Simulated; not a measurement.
Starting geometry of a relaxation: [ZnCl2]+ (intended: bonds Zn1–Cl2, Zn1–Cl3), every atom displaced at random, sigma 0.10 A.

```xyz
3

Zn    -0.0470     0.2047     0.0133
Cl     1.4902     0.2756    -1.4309
Cl    -1.4432    -0.4803     1.4176
```
Charge +1, spin multiplicity 2.

Problem. What does the optimisation end at, by r2SCAN/def2-TZVP, unrestricted as run?

Solution. After 5 energy evaluations the energy has fallen by 0.043 eV and the intended bonds are there. The end point (D∞h): minimum.

Final geometry:
Bond lengths (Å): Zn1–Cl2 2.104, Zn1–Cl3 2.104; angles (°): Cl2–Zn1–Cl3 180.0.

At the end point <S²> = 0.76. The multiplicity was held at 2; other spin states were not compared, and one may lie lower. Bonds are judged by distance (1.2 times the sum of covalent radii, 1.32 for bridging hydrogen, 1.5 where pieces are held stiffly; atoms across a flat four-ring of two O, N, S or halogen bridges, and doubly bridged s-block atoms, are not joined).
